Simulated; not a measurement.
Reactions of FGeH3, SMILES `[F][GeH3]`.

Computed with an electronic-structure code on PBE0-D4/def2-TZVP structures; ΔE is electronic, products minus reactants. CCSD(T)/CBS adds triple-zeta CCSD(T) − MP2 to the extrapolated MP2 energy (def2 sets, frozen cores). This one scheme is used for every species, atoms too. Functionals use def2-TZVPP. No spin–orbit coupling; open shells (•) take unrestricted orbitals. Spin–orbit coupling would lower the free atoms: a little for F; clearly for Ge. Bonds to Ge, Se are less sure, by a few kJ/mol each and by 10 to 20 or more in all where they break to atoms, as the def2 sets lack core-valence functions. Scalar relativity is left out up to krypton. Each species was taken in one conformer, which may not be the lowest.

```tsv
reaction	HF/CBS(def2) (kJ/mol)	PBE-D4 (kJ/mol)	PBE0-D4 (kJ/mol)	ωB97M-V (kJ/mol)	CCSD(T)/CBS(def2) (kJ/mol)
`[F][GeH3]` → `[F][GeH]` + H₂	141	120	140	124	131
`[F][GeH3]` + `NC(O)O[SiH3]` → `N[CH](O)[GeH2][F]` + `O[SiH3]`	16	-11	-5	-2	-11
`[F][GeH3]` + `N[SiH](O)F` → `O[SiH](F)[NH][GeH3]` + H–F	66	48	44	50	39
`[F][GeH3]` → F• + Ge• + 3 H•	1035	1390	1370	1393	1415
`[F][GeH3]` + `OCS` → `OC[S][GeH3]` + H–F	35	-5	-4	8	-3
`[F][GeH3]` + `[GeH3][SeH]` → `[GeH3][Se][GeH3]` + H–F	17	-13	-16	-4	-16
```

Largest T1 diagnostic: 0.014, for `[F][GeH]`.

Wall times of runs on species here: PBE0-D4/def2-TZVP vibrational analysis (10 runs), 0.15 s to 2.4 min each. They ran on 2 to 4 threads of various AMD EPYC, Arm Neoverse and Intel Xeon processors (where recorded), plus one NVIDIA H100 GPU for one of the runs. Some shared hosts and GPUs; development build.
